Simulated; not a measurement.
Program: an electronic-structure code. Geometries: PBE0-D4/def2-TZVP. ΔE: electronic, gas phase. CCSD(T)/CBS adds triple-zeta CCSD(T) − MP2 to the extrapolated MP2 energy (def2 sets, frozen cores). This one scheme is used for every species. DFT in def2-TZVPP. B3LYP here is the variant with VWN-RPA as its local correlation; programs differ in this. Each species was taken in one conformer, which may not be the lowest.

Reaction (cleavage of the Si–B bond): `C[SiH2]B(O)Cl` + HCl → `C[SiH2]Cl` + `OBCl`

```csv
level,ΔE (kcal/mol),difference from CCSD(T)/CBS
PBE-D4,-27.1,3.1
r2SCAN-D4,-30.1,0.1
PBE0-D4,-28.7,1.5
ωB97X-V,-30.2,0.0
ωB97M-V,-31.1,-0.9
r2SCAN,-30.4,-0.2
PBE0,-29.4,0.8
B3LYP,-31.3,-1.1
MP2/def2-TZVPP,-31.6,-1.4
CCSD/def2-TZVPP,-30.1,0.1
CCSD(T)/def2-TZVPP,-29.4,0.8
HF/def2-QZVPP,-35.9,-5.7
MP2/def2-QZVPP,-32.2,-2.0
HF/CBS(def2),-35.9,-5.7
MP2/CBS(def2),-32.5,-2.3
CCSD/CBS(def2),-31.0,-0.8
CCSD(T)/CBS,-30.2,0
```

Largest T1 diagnostic among the species: 0.013.

The D4 term adds +1.3 kcal/mol with B3LYP and +0.8 kcal/mol with PBE0; it sums over pairs of atoms, weighted by their polarisabilities, and B3LYP, whose exchange is more repulsive, gets the larger term. In def2-TZVPP, CCSD(T) changes the Hartree–Fock value by +6.4 kcal/mol (the triples alone add +0.7 kcal/mol) and MP2 changes it by +4.1 kcal/mol.

CCSD(T)/CBS has its own doubt, a few kJ/mol and more with outer-core shells, so smaller differences from it don't rank the levels.

Wall-clock times of runs on species here (2 to 11 atoms): PBE-D4/def2-TZVPP single point (4 runs), 0.25 to 2.5 s each on 2 to 4 threads; CCSD(T)/def2-QZVPP single point (2 runs), 0.95 s to 4.8 min each on 2 threads. The processor was Arm Neoverse V2 (where recorded). Some hosts were shared, so the times are rough. The program was a development build.
